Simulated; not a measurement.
Reactions of ClH₈NSi₃ (`[SiH3]N([SiH3])[SiH2]Cl`).

Isolated molecules relaxed with PBE0-D4/def2-TZVP; ΔE leaves out vibrations. CBS: MP2 limit from def2 TZ/QZ plus the TZ coupled-cluster correction, frozen cores. This one scheme is used for every species. DFT in def2-TZVPP. Open shells (•) are unrestricted, without spin–orbit coupling. Elements past krypton have def2 core potentials. For Ge, In outer-core shells are correlated without core-valence functions, which leaves a few kJ/mol of doubt a bond. Scalar relativity is left out up to krypton. Each species was taken in one conformer, which may not be the lowest.

```tsv
reaction	CCSD(T)/CBS(def2) (eV)
`[SiH3]N([SiH3])[SiH2]Cl` → `[SiH3]N[SiH3]` + `[SiH]Cl`	2.81
`[SiH3]N([SiH3])[SiH2]Cl` + `[OH]`• → `[SiH2]N([SiH3])[SiH2]Cl`• + H₂O	-1.27
`[SiH3]N([SiH3])[SiH2]Cl` + `[SiH3]`• → `[SiH2]N([SiH3])[SiH2]Cl`• + SiH₄	?
`[SiH3]N([SiH3])[SiH2]Cl` + `O[Si](F)(Cl)Cl` → `F[Si](Cl)(Cl)O[SiH3]` + `[SiH3]N[SiH2]Cl`	-0.52
`[SiH3]N([SiH3])[SiH2]Cl` + `CO[SiH2]S` → `CO[SiH2]S[SiH2]Cl` + `[SiH3]N[SiH3]`	?
`[SiH3]N([SiH3])[SiH2]Cl` + HCl → `Cl[SiH2]Cl` + `[SiH3]N[SiH3]`	-0.22
`[SiH3]N([SiH3])[SiH2]Cl` + `C=C[SiH3]` → `[SiH3]/C=C/[SiH2]Cl` + `[SiH3]N[SiH3]`	?
`[SiH3]N([SiH3])[SiH2]Cl` + `[SiH3][GeH2][SiH3]` → `[SiH3][GeH]([SiH3])[SiH3]` + `[SiH3]N[SiH2]Cl`	0.27
`[SiH3]N([SiH3])[SiH2]Cl` + `[SiH3]BS` → `[SiH3]BS[SiH3]` + `[SiH3]N[SiH2]Cl`	0.06
`[SiH3]N([SiH3])[SiH2]Cl` + `[OH][In]([OH])[SH]` → `[OH][In]([SH])[O][SiH3]` + `[SiH3]N[SiH2]Cl`	-0.52
```

(1) Fill in the missing values. (An estimate is asked.)

Largest T1 diagnostic: 0.016, for `[OH][In]([OH])[SH]`.

## Answers

(1) The calculation gave: `[SiH3]N([SiH3])[SiH2]Cl` + `[SiH3]`• → `[SiH2]N([SiH3])[SiH2]Cl`• + SiH₄: 0.00 eV; `[SiH3]N([SiH3])[SiH2]Cl` + `CO[SiH2]S` → `CO[SiH2]S[SiH2]Cl` + `[SiH3]N[SiH3]`: +0.03 eV; `[SiH3]N([SiH3])[SiH2]Cl` + `C=C[SiH3]` → `[SiH3]/C=C/[SiH2]Cl` + `[SiH3]N[SiH3]`: +0.72 eV.

Wall-clock times of runs on species here (2 to 14 atoms): PBE0-D4/def2-TZVPP single point (23 runs), 0.2 to 8.1 s each on 2 to 4 threads, plus one NVIDIA H100 GPU for 2 of the runs; PBE0-D4/def2-TZVP vibrational analysis (22 runs), 0.8 s to 6.1 min each on 2 to 4 threads, plus one NVIDIA H100 GPU for 2 of the runs. They ran on various AMD EPYC, Arm Neoverse and Intel Xeon processors (where recorded). Some hosts and some GPUs were shared, so the times are rough. The program was a development build.
